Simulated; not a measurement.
CH₆AlNO (`[CH3][Al]([NH2])[OH]`), relaxed with RKS PBE-D4/def2-SVP from a rough embedded geometry. The force threshold is 0.03 eV/Å; the program also tests the step.

Total charge 0; spin multiplicity 1.

Start:

```xyz
10

C     0.416   -0.815    1.204
Al   -0.013    0.447   -0.184
N    -0.889   -0.176   -1.753
O     0.438    2.291   -0.012
H    -0.106   -0.535    2.200
H     1.537   -0.845    1.446
H     0.110   -1.838    0.949
H    -0.953   -1.153   -1.696
H    -0.173    0.011   -2.582
H    -0.368    2.612    0.428
```

| step | energy (eV) | largest force (eV/Å) | largest move (Å) |
| --- | --- | --- | --- |
| 1 | -11255.5595 | 3.869 | 0.000 |
| 2 | -11256.0807 | 1.542 | 0.195 |
| 3 | -11256.3020 | 1.504 | 0.195 |
| 4 | -11256.3423 | 1.277 | 0.200 |
| 5 | -11256.4775 | 0.391 | 0.200 |
| 6 | -11256.5013 | 0.363 | 0.200 |
| 7 | -11256.5384 | 0.228 | 0.200 |
| 8 | -11256.5541 | 0.054 | 0.141 |
| 9 | -11256.5565 | 0.018 | 0.042 |

End:

```xyz
10

C     0.430   -0.897    1.339
Al   -0.017    0.370   -0.079
N    -0.584   -0.158   -1.692
O     0.166    2.048    0.278
H    -0.130   -0.660    2.268
H     1.509   -0.828    1.590
H     0.214   -1.951    1.070
H    -0.730   -1.135   -1.955
H    -0.810    0.444   -2.486
H    -0.049    2.767   -0.335
```

It took 14 s on 2 threads of a server CPU on a shared host, with 0.17 GiB of host memory at the peak.
